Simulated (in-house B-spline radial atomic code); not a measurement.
Ionisation energies with and without relativity, with size and susceptibility from the Dirac run. Dirac energy differences include first-order Breit, QED and recoil terms. NIST's values go from ground level to ground level; the uncertainty of those that are theory runs from under 0.1 % in few-electron ions to several per cent in heavy many-electron ones. Computed with a B-spline radial code for spherical atoms: non-relativistic Hartree-Fock and Dirac-Hartree-Fock, averages of the configuration (point nuclei without relativity, finite nuclei with it).

For ions that NIST doesn't list, the configuration is carried over from the isoelectronic series.

```tsv
ion	configuration	configuration after	ionisation non-relativistic (eV)	ionisation Dirac Breit and QED (eV)	tabulated value (eV)	radius at density 0.001 (bohr)	diamagnetic susceptibility (10⁻⁶ cm³/mol)
C2+	[He] 2s2	[He] 2s1	45.78	45.80	47.88778	2.805	-3.6569
V2+	[Ar] 3d3	[Ar] 3d2	27.34	27.18	29.3111	3.092	-13.089
Se2+	[Ar] 3d10 4s2 4p2	[Ar] 3d10 4s2 4p1	30.16	30.20	31.697	3.604	-19.161
Nb2+	[Kr] 4d3	[Kr] 4d2	23.77	23.41	25.04	3.622	-24.513
In2+	[Kr] 4d10 5s1	[Kr] 4d10	25.55	26.59	28.04415	3.601	-25.648
Xe2+	[Kr] 4d10 5s2 5p4	[Kr] 4d10 5s2 5p3	30.67	30.84	31.05	3.886	-34.281
Au2+	[Xe] 4f14 5d9	[Xe] 4f14 5d8	33.31	32.09	30	3.464	-33.095
Po2+	[Xe] 4f14 5d10 6s2 6p2	[Xe] 4f14 5d10 6s2 6p1	24.52	25.07	27.3	4.05	-41.819
Ra2+	[Xe] 4f14 5d10 6s2 6p6	[Xe] 4f14 5d10 6s2 6p5	32.43	33.29	31	3.934	-45.99
U2+	[Rn] 5f4	[Rn] 5f3	21.99	16.23	19.8	3.834	-46.076
Cm2+	[Rn] 5f8	[Rn] 5f7	27.29	20.10	20.1	3.638	-43.64
Rf2+	[Rn] 5f14 7s2	[Rn] 5f14 7s1	18.77	22.14	23.84	4.34	-49.259
Fl2+	[Rn] 5f14 6d10 7s2	[Rn] 5f14 6d10 7s1	23.68	33.60	-	3.719	-49.193
Ts2+	[Rn] 5f14 6d10 7s2 7p3	[Rn] 5f14 6d10 7s2 7p2	24.19	26.16	-	4.23	-57.264
```

Time and hardware: 56 timed runs behind this took 0.02 to 3.3 s of wall time each (median 0.29 s), on one thread (processor not recorded).
